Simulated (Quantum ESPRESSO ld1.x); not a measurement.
These are the eigenvalues of the occupied orbitals of an atom or ion with whole-number occupations (Ry). All-electron calculation, scalar-relativistic Kohn-Sham, LDA (Slater exchange, VWN5 correlation), spin-polarised, spherical densities, point nucleus. Program: ld1.x of Quantum ESPRESSO 7.5.

| orbital | eigenvalue |
|---|---|
| 1s up | -9279.44 |
| 1s down | -9279.44 |
| 2s up | -1797.28 |
| 2s down | -1797.26 |
| 2p up | -1483.74 |
| 2p down | -1483.72 |
| 3s up | -494.912 |
| 3s down | -494.899 |
| 3p up | -408.586 |
| 3p down | -408.573 |
| 3d up | -337.852 |
| 3d down | -337.834 |
| 4s up | -163.572 |
| 4s down | -163.549 |
| 4p up | -135.242 |
| 4p down | -135.219 |
| 4d up | -108.242 |
| 4d down | -108.215 |
| 4f up | -80.1989 |
| 4f down | -80.1705 |
| 5s up | -70.8535 |
| 5s down | -70.7450 |
| 5p up | -60.9854 |
| 5p down | -60.8628 |
| 5d up | -50.7499 |

Which element is it, and in what charge state? The configuration may be excited. Open shells, if any, are filled with parallel spins first.

Answer. Z = 95, americium, charge +26: Am26+ in [Xe] 4f14 5d1. The list shows which subshells hold electrons but not how many an open one holds; the 1s level, -4639.7 hartree, gives Z - s = 96.3 by -(Z - s)^2/2, which with screening and relativity narrows Z to a few neighbours, and the depths of the outer levels then fix element, charge and occupations together.

Run time: the calculation behind this took 0.97 s on one thread (processor not recorded).
